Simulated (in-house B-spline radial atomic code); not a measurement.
# No³⁺: [Rn] 5f12 9d1 (an excited or competing configuration)

All numbers are computed (Dirac-Hartree-Fock, average of configuration; Fermi nucleus of rms radius 5.89892 fm) with a B-spline radial code for spherical atoms, not measured.

Effective charges: Z_r = [3n² - l(l+1)]/(2<r>) from the radius, Z_e = n√(-2ε) from the energy, and Slater's rules. Values are occupation-weighted means over j. An effective charge above Z reflects the relativistic contraction of the inner shells.

| shell | electrons | ε (eV) | <r> (bohr) | Z_r | Z_e | Slater |
| --- | --- | --- | --- | --- | --- | --- |
| 1s | 2 | -150440 | 0.01162 | 129.09 | 105.15 | 101.70 |
| 2s | 2 | -29513 | 0.04783 | 125.45 | 93.15 | 97.85 |
| 2p | 6 | -24220 | 0.04588 | 108.99 | 84.38 | 97.85 |
| 3s | 2 | -7815.1 | 0.1252 | 107.79 | 71.90 | 90.75 |
| 3p | 6 | -6339 | 0.1308 | 95.59 | 64.75 | 90.75 |
| 3d | 10 | -4966.4 | 0.1217 | 86.26 | 57.32 | 80.85 |
| 4s | 2 | -2188.2 | 0.2699 | 88.92 | 50.73 | 74.25 |
| 4p | 6 | -1694.1 | 0.2922 | 78.72 | 44.63 | 74.25 |
| 4d | 10 | -1179.9 | 0.3049 | 68.87 | 37.25 | 62.85 |
| 4f | 14 | -708.44 | 0.2945 | 61.12 | 28.86 | 51.45 |
| 5s | 2 | -560.29 | 0.5498 | 68.21 | 32.09 | 44.35 |
| 5p | 6 | -396.61 | 0.618 | 59.06 | 27.00 | 44.35 |
| 5d | 10 | -216.82 | 0.7182 | 48.04 | 19.96 | 30.85 |
| 6s | 2 | -120.28 | 1.196 | 45.14 | 17.84 | 14.05 |
| 6p | 6 | -76.024 | 1.451 | 36.53 | 14.18 | 14.05 |
| 5f | 12 | -60.143 | 0.9672 | 32.57 | 10.51 | 20.15 |
| 9d | 1 | -6.219 | 12.5 | 9.48 | 6.08 | 4.00 |

The least bound orbital is 9d5/2 at -6.185 eV, and it is also the most diffuse (<r> = 12.57 bohr).

Spin-orbit splittings of the orbital energies (j = l + 1/2 above j = l - 1/2 when positive): 2p 6492 eV, 3p 1549 eV, 3d 290.8 eV, 4p 428.9 eV, 4d 75.63 eV, 4f 21 eV, 5p 112 eV, 5d 17.01 eV, 6p 20.74 eV, 5f 2.698 eV, 9d 0.08429 eV.

For the 1s electron the small component carries 16.3 % of the norm, the zero-frequency Breit interaction raises the level by 739.2 eV, self-energy by 541.2 eV, and vacuum polarisation lowers it by 159.3 eV.

Timing: the calculation behind this took 1.8 s of wall time on one thread (processor not recorded).
